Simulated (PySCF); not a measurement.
Compound: C5H13GeN.
Numbering: `[NH2:1][CH2:2][GeH:3]1[CH2:4][CH2:5][CH2:6][CH2:7]1` (hydrogens: H8, H9 on N1; H10, H11 on C2; H12 on Ge3; H13, H14 on C4; H15, H16 on C5; H17, H18 on C6; H19, H20 on C7)

Computed with PySCF, PBE0-D3(BJ)/def2-SVP geometry optimisation, gas phase.

What internal coordinates does the optimisation give?

| bond | length (pm) |
| --- | --- |
| N1–C2 | 145.6 |
| C2–Ge3 | 197.5 |
| Ge3–C4, Ge3–C7 | 197.7 |
| C4–C5, C6–C7 | 153.4 |
| C5–C6 | 153.2 |
| N1–H8, N1–H9 | 101.8 |
| C2–H10, C2–H11 | 110.3 |
| Ge3–H12 | 155.0 |
| C4–H13, C7–H20 | 110.2 |
| C4–H14, C7–H19 | 110.1 |
| C5–H15, C6–H18 | 110.4 |
| C5–H16, C6–H17 | 110.4 |

Bonds in one row agree within 1 pm and their mean is given. A selection of angles:
| angle | degrees |
| --- | --- |
| C2–N1–H8 | 110.5 |
| H8–N1–H9 | 105.9 |
| N1–C2–Ge3 | 114.7 |
| N1–C2–H10 | 109.2 |
| Ge3–C2–H10 | 108.7 |
| H10–C2–H11 | 105.4 |
| C2–Ge3–C4 | 112.6 |
| C2–Ge3–C7 | 117.4 |
| C2–Ge3–H12 | 107.6 |
| C4–Ge3–C7 | 93.0 |
| C4–Ge3–H12 | 112.5 |
| C7–Ge3–H12 | 113.4 |
| Ge3–C4–C5 | 103.3 |
| Ge3–C4–H13 | 108.8 |
| Ge3–C4–H14 | 114.2 |
| C5–C4–H13 | 110.6 |
| C5–C4–H14 | 112.6 |
| H13–C4–H14 | 107.3 |
| C4–C5–C6 | 109.8 |
| C4–C5–H15 | 111.9 |
| C4–C5–H16 | 109.3 |
| C6–C5–H15 | 110.9 |
| C6–C5–H16 | 108.6 |
| H15–C5–H16 | 106.2 |
| C5–C6–H17 | 110.8 |
| C5–C6–H18 | 108.7 |
| C7–C6–H17 | 111.8 |
| C7–C6–H18 | 109.4 |
| C6–C7–H19 | 111.0 |
| C6–C7–H20 | 112.8 |
| Ge3–C7–H19 | 109.2 |
| Ge3–C7–H20 | 113.6 |

Torsions: N1–C2–Ge3–C4 -68° (synclinal); C2–Ge3–C4–C5 -134° (anticlinal); Ge3–C4–C5–C6 37° (synclinal); C4–C5–C6–C7 -52° (synclinal); C5–C6–C7–Ge3 38° (synclinal); C2–Ge3–C7–C6 104° (anticlinal). The mirror-image conformer, all signs reversed, is as good.

Ge3 (germanium bonded to 3 C and H) has angles from 93.0° to 117.4°. N1 (primary amine nitrogen) is pyramidal (angles 110.5°, 110.5° and 105.9°, sum 327.0°, 0.39 Å off the plane of its three neighbours). The 5-membered ring Ge3–C4–C5–C6–C7 has internal angles of 93.0° to 109.8°; it is puckered, 0.19 Å rms from its mean plane, widest ring torsion 52°. All 3 C–C bonds measure 1.532 to 1.534 Å. All 3 C–Ge bonds measure 1.975 to 1.977 Å.

Point group: C1 (no symmetry element, even within 0.4 Å). Whether it is a minimum is left open (no frequencies). The numbers are those of one conformer (H–N1–C2–Ge3 -58° and 59°, N1–C2–Ge3–C4 -68°, C2–Ge3–C4–C5 -134°, Ge3–C4–C5–C6 37°, C4–C5–C6–C7 -52°, C5–C6–C7–Ge3 38°).

Hardware: Arm Neoverse N1, one thread, shared host. Cost: 3.8 min of wall time, 0.78 GiB resident at most. These figures are those of the optimisation.
